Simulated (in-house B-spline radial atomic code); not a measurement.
Radial electron density of Md⁵⁺, [Rn] 5f10. Level of theory: Dirac-Hartree-Fock, average of configuration, Fermi nucleus of rms radius 5.89206 fm; calculated with a B-spline radial code for spherical atoms.

Columns: r (bohr), 4πr²n(r) (electrons per bohr), bar.

```
0.000198    4.449 #
0.000246    6.133 #
0.000305    8.337 ##
0.000379    11.26 ##
0.000471    15.07 ###
0.000585    19.98 ####
0.000727     26.3 ######
0.000903    34.26 ########
 0.00112    44.11 ##########
 0.00139    56.16 ############
 0.00173    70.69 ################
 0.00215    87.31 ###################
 0.00267    105.5 #######################
 0.00331    124.2 ###########################
 0.00412      142 ###############################
 0.00511    156.3 ##################################
 0.00635    164.9 ####################################
 0.00788      166 #####################################
 0.00979    159.9 ###################################
  0.0122      150 #################################
  0.0151    143.6 ################################
  0.0188    147.8 #################################
  0.0233    164.9 ####################################
  0.0289    187.6 #########################################
  0.0359      200 ############################################
  0.0446    190.7 ##########################################
  0.0555    169.5 #####################################
  0.0689    164.6 ####################################
  0.0855    185.1 #########################################
   0.106    198.5 ############################################
   0.132    171.7 ######################################
   0.164    134.2 ##############################
   0.204    135.5 ##############################
   0.253    149.7 #################################
   0.314    122.4 ###########################
    0.39    74.35 ################
   0.484    54.25 ############
   0.602    52.44 ############
   0.747    42.99 #########
   0.928    29.29 ######
    1.15    19.35 ####
    1.43    11.55 ###
    1.78    5.217 #
    2.21    1.586 
    2.74   0.2935 
    3.41  0.02775 
    4.23 0.001236 
    5.25 2.055e-05
```

On this grid the curve has 4 maxima, near 0.00788, 0.0359, 0.106, 0.253 bohr.

The 6p1/2 radial function P(r) = rR(r), positive near the nucleus, with its small component Q(r) (sign convention: Q ≈ (P' + κP/r)/2c):

```json
{"r (bohr)": "0.000198", "P": "0.004868", "Q": "0.01279"}
{"r (bohr)": "0.000305", "P": "0.007431", "Q": "0.01732"}
{"r (bohr)": "0.000471", "P": "0.01085", "Q": "0.02318"}
{"r (bohr)": "0.000727", "P": "0.01558", "Q": "0.03063"}
{"r (bohr)": "0.00112", "P": "0.02237", "Q": "0.03987"}
{"r (bohr)": "0.00173", "P": "0.03255", "Q": "0.05097"}
{"r (bohr)": "0.00267", "P": "0.04803", "Q": "0.06327"}
{"r (bohr)": "0.00412", "P": "0.07165", "Q": "0.07498"}
{"r (bohr)": "0.00635", "P": "0.1064", "Q": "0.08237"}
{"r (bohr)": "0.00979", "P": "0.1525", "Q": "0.0793"}
{"r (bohr)": "0.0151", "P": "0.1982", "Q": "0.05844"}
{"r (bohr)": "0.0233", "P": "0.2045", "Q": "0.01741"}
{"r (bohr)": "0.0359", "P": "0.1025", "Q": "-0.02919"}
{"r (bohr)": "0.0555", "P": "-0.1324", "Q": "-0.04614"}
{"r (bohr)": "0.0855", "P": "-0.289", "Q": "-0.01009"}
{"r (bohr)": "0.132", "P": "-0.004588", "Q": "0.03169"}
{"r (bohr)": "0.204", "P": "0.4008", "Q": "0.01022"}
{"r (bohr)": "0.314", "P": "-0.05259", "Q": "-0.02322"}
{"r (bohr)": "0.484", "P": "-0.5837", "Q": "-0.001938"}
{"r (bohr)": "0.747", "P": "0.2821", "Q": "0.01527"}
{"r (bohr)": "1.15", "P": "1.054", "Q": "0.004093"}
{"r (bohr)": "1.78", "P": "0.633", "Q": "-0.001898"}
{"r (bohr)": "2.74", "P": "0.1206", "Q": "-0.0007023"}
{"r (bohr)": "4.23", "P": "0.004944", "Q": "-3.684e-05"}
```

Timing: a run of the calculation behind this needed 3.1 s of wall time on one thread (processor not recorded).
